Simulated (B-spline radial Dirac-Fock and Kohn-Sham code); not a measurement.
Z = 101 (mendelevium), transition energy 740 keV. Level of theory: a Dirac-Hartree-Slater potential of the neutral atom with a Latter tail (no hole, which puts coefficients of high multipoles low close above an edge), finite nucleus with surface currents; a radial atomic solver. Subshells that would emit electrons below 1 keV are left out.

Question: A pure transition shows α(K) = 0.306, L1/L2 = 5.16 and L1/L3 = 46.8. What is its multipolarity?
A. M4
B. E2
C. E4
D. M3
E. E3
F. M2
G. E1
H. M1

Answer: F. For comparison, α(K), L1/L2, L1/L3 are E1 0.00710, 4.91, 13.5; E2 0.0213, 1.08, 6.99; E3 0.0496, 0.624, 6.29; E4 0.100, 0.468, 5.39; M1 0.148, 6.22, 326; M3 0.507, 3.91, 10.6; M4 0.835, 3.12, 4.40.

Values without a named source are computed, but for edge energies of neutral atoms, which are taken from tables.
